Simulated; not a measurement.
Os II, configuration [Xe] 4f14 6s2 5d(up 3.75, down 1.25) (fractional occupations, a model configuration). Method: scalar-relativistic Kohn-Sham, PBEsol, spin-polarised, spherical densities, finite nucleus; Fermi nuclear charge, rms radius 5.4126 fm; computed with a radial shooting solver on a logarithmic mesh with Libxc functionals.

Normalised radial functions P(r) = r R(r), r in bohr:

```
   r/bohr * 5d down, o 6s down (the largest magnitude, 0.824, reaches the edge; | marks zero, & curves that meet)
0.0006591                             *o
  0.00104                             *o
 0.001628                             *o
 0.002568                             * o
  0.00402                             * o
 0.006342                             * o
 0.009926                             * o
  0.01566                             *o
  0.02471                            o|*
  0.03867                          o  | *
  0.06102                          o  |    *
  0.09551                             | o     *
   0.1507                             |    o*
   0.2358                         * o |
   0.3721                *     o      |
   0.5871                            *|     o
   0.9189                             |         o         *
     1.45                    o        |                          *
    2.269      o                      |                 *
     3.58              o              |     *
    5.604                         o   |*
    8.841                             &
```

5d down: eigenvalue -15.321 eV, 2 radial nodes at r = 0.203, 0.601 bohr, <r> = 1.71 bohr, 90 % of the charge inside 2.67 bohr. 6s down: eigenvalue -13.705 eV, 5 radial nodes at r = 0.0210, 0.0839, 0.217, 0.495, 1.20 bohr, <r> = 2.74 bohr, 90 % of the charge inside 3.99 bohr.

Run time: the calculation behind this took 0.48 s of wall time on one thread (processor not recorded).
